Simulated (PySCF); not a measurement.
PySCF was given this input:
```python
from pyscf import gto, scf, mp

mol = gto.Mole()
mol.atom = '''
    Si    1.022850   -0.597156    0.021604
    Si   -0.902579    0.471147   -0.016983
    H     2.027771    0.528571   -0.021045
    H    -1.688478    1.728556   -0.063371
    H    -2.023091   -0.492998    0.019715
'''
mol.basis = 'cc-pvtz'
mol.charge = 0
mol.spin = 1
mol.verbose = 4
mol.build()

mf = scf.UHF(mol)
mf.kernel()

pt = mp.MP2(mf, frozen=10)
pt.kernel()
print('E(MP2) = %.10f' % pt.e_tot)
```

Q: What does this run give for the nuclear repulsion energy, MP2 correlation energy, SCF-reference Mulliken (on the basis functions themselves) charges in atom order, number of basis functions?

A: 
The nuclear repulsion energy is 69.5371 Eh and the MP2 correlation energy is -0.2131 Eh. The SCF-reference Mulliken (on the basis functions themselves) charges in atom order comes out as Si1 0.00, Si2 0.11, H3 -0.06, H4 -0.01, H5 -0.04 and the number of basis functions comes out as 110.

These values belong to the state on which the SCF converged, which isn't shown to be the lowest.
